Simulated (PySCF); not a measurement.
The scaffold SiH2Cl-X carries different groups X. Isolated molecules, 0 K electronic values unless said otherwise. One relaxed conformer stands for each flexible species; it need not be the lowest. Strings in code marks are SMILES.

Quantity: electronic energy of isomers of CH2ClNSi relative to `N#C[SiH2]Cl`, in eV.

Level 1: B3LYP-D3(BJ)/def2-TZVP // PBE0-D4/def2-TZVP (PySCF)
Level 2: B3LYP/3-21G // PBE0-D4/def2-TZVP (PySCF)
Level 3: M06-2X/6-31G* // PBE0-D4/def2-TZVP (PySCF)
Level 4: HF/6-31G* // PBE0-D4/def2-TZVP (PySCF)

| species | level 1 | level 2 | level 3 | level 4 |
|---|---|---|---|---|
| `[C-]#[N+][SiH2]Cl` | 0.071 | 0.191 | 0.086 | -0.121 |
